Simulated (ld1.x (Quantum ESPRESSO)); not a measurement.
## Scattering properties, ultrasoft potential for Pm (Z = 61)

| Item | Value |
| --- | --- |
| Element | Pm (Z = 61) |
| Generator | ld1.x (Quantum ESPRESSO) 7.5 |
| Type | ultrasoft |
| Functional | BLYP |
| Relativity | scalar-relativistic |
| Frozen core | [Kr] 4d10 |
| Valence charge | 15 |
| Reference configuration | 4f5 5s2 5p6 5d0 6s1 6p0 (charge +1) |
| Partial waves | 5s (bound): rcut 1.85, rcutus 2.20 bohr; 6s (bound): rcut 1.85, rcutus 2.20 bohr; 5p (bound): rcut 2.20, rcutus 2.45 bohr; 6p (bound, empty): rcut 2.20, rcutus 2.45 bohr; 5d (bound, empty): rcut 3.55, rcutus 4.00 bohr; 5d channel at 3.45 Ry: rcut 3.55, rcutus 4.00 bohr; 4f (bound): rcut 1.00, rcutus 1.15 bohr; 4f channel at -0.05 Ry: rcut 1.00, rcutus 1.15 bohr |
| Local potential | all-electron potential smoothed inside 3.00 bohr (lloc = -1) |
| Core correction | Bessel-smoothed model core inside 1.00 bohr |
| Augmentation charge | built from norm-conserving waves at rcut, not smoothed further |

The phase is arctan(r·u′/u) with u = r·R(r), unwrapped; energies in Ry, scanned from -6 to 5 Ry. A pole is an energy at which the radial function vanishes at the test radius. The pseudo phase is shifted by a multiple of π to meet the all-electron one at the reference energy, and phase errors are pseudo minus all-electron; the curves can meet again beyond the range given. Levels narrower than the energy grid can be missing from the lists of poles.

```json
{"channel": "s", "radius (bohr)": "4.35", "reference energy (Ry)": "-0.61", "poles, all-electron": "-0.05, 3.13", "poles, pseudo": "0.27, 4.29", "unbroken range about the reference energy with phases within 0.05 rad": "not even at the reference energy", "phase error 1 Ry above the reference energy (rad)": "+0.101"}
{"channel": "p", "radius (bohr)": "4.35", "reference energy (Ry)": "-0.39", "poles, all-electron": "-2.08, 0.57, 3.95", "poles, pseudo": "-2.12, 1.02", "unbroken range about the reference energy with phases within 0.05 rad": "not even at the reference energy", "phase error 1 Ry above the reference energy (rad)": "+0.095"}
{"channel": "d", "radius (bohr)": "4.35", "reference energy (Ry)": "-0.53", "poles, all-electron": "-0.37, 1.80", "poles, pseudo": "-0.32", "unbroken range about the reference energy with phases within 0.05 rad": "not even at the reference energy", "phase error 1 Ry above the reference energy (rad)": "+0.975"}
{"channel": "f", "radius (bohr)": "4.35", "reference energy (Ry)": "-0.59", "poles, all-electron": "-0.58, 1.16, 3.74", "poles, pseudo": "-0.63, 1.13, 3.83", "unbroken range about the reference energy with phases within 0.05 rad": "not even at the reference energy", "phase error 1 Ry above the reference energy (rad)": "-0.120"}
```

A Bessel basis up to 400 Ry misses an occupied level by 0.50 Ry, so cutoffs and ghosts were not judged. Its overlap operator is not positive definite in a basis up to 400 Ry (lowest eigenvalue d -0.04), so the file is unfit for use: the generalised eigenproblem breaks down once the basis is large enough, and its test numbers describe a broken file. The potential misses its own reference levels by up to 0.8 eV.

Phases in the f channel:

```csv
E (Ry),all-electron,pseudo
-6.00,1.476,1.476
-5.74,1.474,1.474
-5.48,1.472,1.472
-5.22,1.470,1.469
-4.96,1.467,1.467
-4.70,1.464,1.464
-4.44,1.461,1.461
-4.18,1.458,1.457
-3.92,1.454,1.454
-3.66,1.450,1.449
-3.40,1.445,1.445
-3.14,1.440,1.440
-2.88,1.434,1.434
-2.62,1.427,1.427
-2.36,1.420,1.419
-2.10,1.410,1.410
-1.84,1.399,1.398
-1.58,1.385,1.384
-1.32,1.368,1.366
-1.06,1.343,1.341
-0.80,1.304,1.297
-0.54,-1.808,-1.850
-0.28,-1.943,-1.957
-0.02,-2.136,-2.170
0.24,-2.822,-2.969
0.50,-4.132,-4.205
0.76,-4.520,-4.543
1.02,-4.662,-4.674
1.28,-4.748,-4.758
1.54,-4.826,-4.835
1.80,-4.931,-4.944
2.06,-5.179,-5.207
2.32,-6.446,-6.493
2.58,-7.469,-7.462
2.84,-7.672,-7.664
3.10,-7.755,-7.747
3.36,-7.804,-7.796
3.62,-7.840,-7.831
3.88,-7.870,-7.859
4.14,-7.900,-7.885
4.40,-7.933,-7.912
4.66,-7.978,-7.943
4.92,-8.053,-7.986
```

Timing: the run behind this took 1.6 s on one thread (processor not recorded).
